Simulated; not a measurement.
Values are calculated unless marked as measured or tabulated.
Exchange energies: the exact (Fock) value of the Kohn-Sham orbitals and density-functional approximations, in hartree. Species: Bh [Rn] 5f14 6d5 7s2; Er61+ [He] 2s2 2p3; Ca+ [Ar] 4s1; Li2+ 1s1. Level of theory: non-relativistic Kohn-Sham, r2SCAN, spin-polarised, spherical densities, point nucleus; meta-GGA in the generalised Kohn-Sham scheme (a radial shooting solver on a logarithmic mesh with Libxc functionals). Every spin shell is full or empty, so the densities are truly spherical. Functionals are evaluated on that one density, not self-consistently.

functional        Bh     Er61+       Ca+       Li2+
exact       -553.145  -84.9894  -35.0988  -0.935491
LDA          -534.67   -76.945   -32.495   -0.80268
PBE          -551.26   -84.118   -34.908   -0.91653
PBEsol       -544.26   -81.408   -33.939   -0.87671
RPBE         -551.77   -84.857   -35.074   -0.93228
PW91         -553.26   -84.449   -35.057   -0.91933
OPTX         -565.41   -85.002   -35.147   -0.93027
WC           -550.04   -83.057   -34.582   -0.89821
G96          -555.70   -84.910   -35.131   -0.93212
APBE         -554.11   -85.139   -35.284   -0.93092
TPSS         -550.36   -84.998   -35.147   -0.93582
SCAN         -552.97   -84.998   -35.196   -0.93582
r2SCAN       -551.77   -84.796   -35.096   -0.93582
MS2          -549.32   -84.899   -35.096   -0.93592
Tao-Mo       -548.53   -84.723   -35.010   -0.93595
TASK         -544.13   -82.851   -34.047   -0.93582

Cost: 4 timed runs behind this took 0.09 to 0.56 s of wall time each, on one thread (processor not recorded).
